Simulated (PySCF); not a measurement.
Screening by computed properties: pick the candidate that meets the target.

Species are written as SMILES; each is one conformer at its optimised geometry, gas phase, non-relativistic unless stated. Electronic properties by PySCF.

The conformers computed, where there is a choice (atom-mapped SMILES and torsion angles):
- `[Cl:1][CH2:2][CH2:3][Cl:4]`: Cl1–C2–C3–Cl4 180°
- `[CH3:1][CH2:2][CH2:3][C@@H:4]([CH2:5][F:6])[CH:7]([F:8])[F:9]`: C1–C2–C3–C4 173°, C2–C3–C4–C5 68°, C3–C4–C5–F6 -177°, C3–C4–C7–F8 64°
- `[CH2:1]=[CH:2][SiH2:3][P:4]([SiH3:5])[SiH2:6][C:7]([CH3:8])=[O:9]`: C1–C2–Si3–P4 127°, C2–Si3–P4–Si5 -153°, Si3–P4–Si6–C7 -60°, P4–Si6–C7–C8 139°
- `[CH3:1][C:2]([CH3:3])([CH3:4])[CH2:5][C:6]([F:7])([F:8])[F:9]`: C1–C2–C5–C6 61°, C2–C5–C6–F7 180°

The conformers of `CO[C@@H]1CC[C@@H](C)[SiH2]1`, `FC(F)C1=CCCC[SiH+]1` and `C#C[C@@H]1CS(=O)(=O)C[C@@H]1C` aren't listed.

Question: Wanted: dipole moment below 3 D (PBE0/pcSseg-1) and smallest rotational constant below 0.9 GHz (GFN2-xTB), at GFN2-xTB geometries. Which candidate meets both?
A. `FC([C@@H](CCC)CF)F`
B. `CC(C)(C)CC(F)(F)F`
C. `C=C[SiH2]P([SiH3])[SiH2]C(C)=O`
D. `ClCCCl`

Answer: A. Computed values:
| species | dipole moment | smallest rotational constant |
| --- | --- | --- |
| ClCCCl | 0.00 D | 1.467 GHz |
| FC([C@@H](CCC)CF)F | 2.22 D | 0.744 GHz |
| CC(C)(C)CC(F)(F)F | 2.47 D | 1.035 GHz |
| C=C[SiH2]P([SiH3])[SiH2]C(C)=O | 3.34 D | 0.531 GHz |

Question: Wanted: HOMO–LUMO gap below 8.2 eV (PBE0/pcSseg-1) and HOMO energy above -7 eV (PBE0/pcSseg-1), at GFN2-xTB geometries. Which candidate meets both?
A. `ClCCCl`
B. `C#C[C@@H]1CS(=O)(=O)C[C@@H]1C`
C. `CCC[C@@H](CF)C(F)F`
D. `FC(F)C1=CCCC[SiH+]1`
E. `CO[C@@H]1CC[C@@H](C)[SiH2]1`
F. `C=C[SiH2]P([SiH3])[SiH2]C(C)=O`
G. `CC(C)(C)CC(F)(F)F`

Answer: F. Computed values:
```
                       species  HOMO–LUMO gap  HOMO energy
           FC(F)C1=CCCC[SiH+]1        4.86 eV    -13.10 eV
C=C[SiH2]P([SiH3])[SiH2]C(C)=O        5.30 eV     -6.70 eV
   CO[C@@H]1CC[C@@H](C)[SiH2]1        7.90 eV     -7.11 eV
 C#C[C@@H]1CS(=O)(=O)C[C@@H]1C        8.55 eV     -8.05 eV
                        ClCCCl        9.06 eV     -8.74 eV
            CCC[C@@H](CF)C(F)F       10.31 eV     -9.02 eV
             CC(C)(C)CC(F)(F)F       10.46 eV     -9.36 eV
```

Timing: 7 timed runs behind this (PBE0/pcSseg-1 NMR shielding; inputs of 8 to 22 atoms) took 5.9 to 90 s of wall time each (median 54 s), on one thread of various AMD EPYC and Arm Neoverse processors (where recorded). Some hosts were shared with other jobs, which can slow a run.
